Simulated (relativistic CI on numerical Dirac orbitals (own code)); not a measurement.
# Line list: Forbidden lines, Cf53+

Computed by Dirac-Coulomb-Breit CI, separate exchange-only KLI orbitals for each configuration, a model potential for QED, unscaled Slater integrals (own radial code, finite nucleus).

CI space (outside the closed core [Ar] 3d10): 4s2 4p6 4d9, 4s2 4p6 4d8 4f, 4s2 4p5 4d10, 4s2 4p5 4d9 4f, 4s 4p6 4d10, 4s 4p6 4d9 4f, 4s2 4p6 4d8 5s, 4s2 4p6 4d7 4f 5s, 4s2 4p6 4d8 5p, 4s2 4p5 4d9 5s, 4s2 4p6 4d8 5f, 4s2 4p6 4d7 5s 5p, 4p6 4d10 4f, 4s2 4p5 4d9 5d, 4s 4p6 4d9 5s, 4s2 4p6 4d8 6p, 4p6 4d10 5p, 4p6 4d9 4f2, 4p6 4d8 4f3, 4p5 4d10 4f2, 4p5 4d9 4f3, 4p6 4d8 4f2 5s, 4p6 4d10 5s, 4p5 4d10 4f 5s, 4p6 4d9 5s2, 4p6 4d8 4f 5s2, 4p5 4d10 5s2, 4p5 4d9 4f 5s2. Double excitations out of closed p, d and f shells are left out; levels of such configurations are missing from the list, as are those of other unlisted configurations, and high levels can miss mixing partners. These lack a partner that the ground configuration has and come out too high: 4s2 4p6 4d8 5p, 4s2 4p5 4d9 5s, 4s2 4p6 4d8 5f, 4s2 4p5 4d9 5d, 4s2 4p6 4d8 6p.

```
λ vac (nm)                         Lower                         Upper  Type   A (s⁻¹)  log gf
    3.7074        4s2 4p6 4d9 2D_5/2 [1]   4s2 4p6 4d8 4f 2G°_9/2 [16]    M2  2.59e+05   -6.27
    14.234   4s2 4p6 4d8 4f 4H°_11/2 [9]  4s2 4p6 4d8 4f 2I°_11/2 [44]    M1  1.20e+06   -4.36
    15.304  4s2 4p6 4d8 4f 4H°_13/2 [19]  4s2 4p6 4d8 4f 4G°_11/2 [57]    M1  9.24e+05   -4.41
    15.423  4s2 4p6 4d8 4f 4I°_15/2 [14]  4s2 4p6 4d8 4f 2K°_15/2 [54]    M1  1.17e+06   -4.18
    15.728    4s2 4p6 4d8 4f 4G°_9/2 [7]   4s2 4p6 4d8 4f 2G°_9/2 [38]    M1  8.78e+05   -4.49
    15.912  4s2 4p6 4d8 4f 2H°_11/2 [21]   4s2 4p6 4d8 4f 2H°_9/2 [58]    M1  1.66e+06   -4.20
    15.926   4s2 4p6 4d8 4f 2I°_13/2 [6]  4s2 4p6 4d8 4f 2K°_13/2 [37]    M1  1.11e+06   -4.23
    15.933   4s2 4p6 4d8 4f 2G°_9/2 [16]  4s2 4p6 4d8 4f 4H°_11/2 [52]    M1  5.90e+05   -4.57
    16.005  4s2 4p6 4d8 4f 2H°_11/2 [21]  4s2 4p6 4d8 4f 4G°_11/2 [57]    M1  9.38e+05   -4.36
    16.206  4s2 4p6 4d8 4f 4I°_15/2 [14]  4s2 4p6 4d8 4f 4I°_13/2 [49]    M1  4.13e+06   -3.64
    16.224        4s2 4p6 4d9 2D_5/2 [1]        4s2 4p6 4d9 2D_3/2 [2]    M1  3.74e+06   -4.23
    16.279   4s2 4p6 4d8 4f 2G°_9/2 [16]   4s2 4p6 4d8 4f 2G°_7/2 [50]    M1  2.64e+06   -4.08
    16.387  4s2 4p6 4d8 4f 4H°_13/2 [19]  4s2 4p6 4d8 4f 4H°_11/2 [52]    M1  3.04e+06   -3.83
    16.671   4s2 4p6 4d8 4f 2I°_13/2 [6]  4s2 4p6 4d8 4f 4I°_11/2 [33]    M1  4.21e+06   -3.68
    16.788    4s2 4p6 4d8 4f 4G°_9/2 [7]   4s2 4p6 4d8 4f 4H°_9/2 [35]    M1  5.15e+05   -4.66
    16.966  4s2 4p6 4d8 4f 4H°_13/2 [19]  4s2 4p6 4d8 4f 4I°_13/2 [49]    M1  5.66e+05   -4.47
    17.194   4s2 4p6 4d8 4f 2G°_9/2 [22]   4s2 4p6 4d8 4f 2H°_9/2 [58]    M1  1.70e+06   -4.12
    17.276   4s2 4p6 4d8 4f 4H°_11/2 [9]   4s2 4p6 4d8 4f 4H°_9/2 [35]    M1  3.43e+06   -3.81
    17.787   4s2 4p6 4d8 4f 2H°_9/2 [12]   4s2 4p6 4d8 4f 2G°_9/2 [38]    M1  1.07e+06   -4.30
    18.169  4s2 4p6 4d8 4f 4G°_11/2 [24]  4s2 4p6 4d8 4f 4G°_11/2 [57]    M1  8.94e+05   -4.27
```

Terms are leading LS components. Brackets give the number of a level in order of energy, since labels repeat. The list gives strong lines, with weight on those to low levels, among the lowest 400 of 6322 levels, so that lines to higher ones, which can be the strongest, are missing. Levels whose partners in the same complex of configurations lie outside the list can be far off, and so can their lines. Rates are taken at the computed energies, electric ones in the length gauge.

At this charge energies of transitions that change n are usually good to better than 1 %, and those within a shell (Δn = 0) to a few per cent.

LS names give the leading component of a level, which can be under half, so a name can repeat, a term be missing and a line seem to break the LS rules.

The run behind this took 8.4 s of wall time on one thread of Arm Neoverse V1. The host was shared with other jobs.
